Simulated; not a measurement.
Values are calculated unless marked as measured or tabulated.
Th4+, configuration [Rn] (the NIST ground configuration).

Code: a radial shooting solver on a logarithmic mesh with Libxc functionals. Model: scalar-relativistic Kohn-Sham, PBE, spin-polarised, spherical densities, finite nucleus; Fermi nuclear charge, rms radius 5.7848 fm.

Energy parts (hartree):
total: -26431.0748
kinetic: 30774.5858
electron-nucleus: -66519.1619
Hartree: 9765.7934
exchange-correlation: -452.2921

Orbitals (lengths in bohr, moments of r in powers of bohr; <r^-3> diverges for s and p1/2):
orbital  occ.  eigenvalue (hartree)      <r>  <r^-3>   <1/r>
1s          2             -4040.355  0.01410       -   117.9
2s          2             -750.3268  0.05924       -   27.78
2p          6             -628.5790  0.05487   43280   23.49
3s          2             -188.9954   0.1528       -   10.26
3p          6             -154.9799   0.1565   10410   9.045
3d         10             -124.3557   0.1422    1179   8.413
4s          2             -48.43822   0.3318       -   4.469
4p          6             -37.30908   0.3564    2702   3.953
4d         10             -25.73228   0.3706   277.6   3.570
4f         14             -13.33821   0.3702   61.17   3.221
5s          2             -11.62039   0.6974       -   1.994
5p          6              -8.22677   0.7844   618.7   1.725
5d         10              -4.56013   0.9273   51.11   1.422
6s          2              -2.87905    1.517       -  0.8660
6p          6              -2.02320    1.809   111.6  0.7129

The highest occupied level is 6p at -55.054 eV. The electron density at the nucleus is 5.728e+06 e/bohr^3 (large components only).

The run behind this needed 0.39 s of wall time on one thread (processor not recorded).
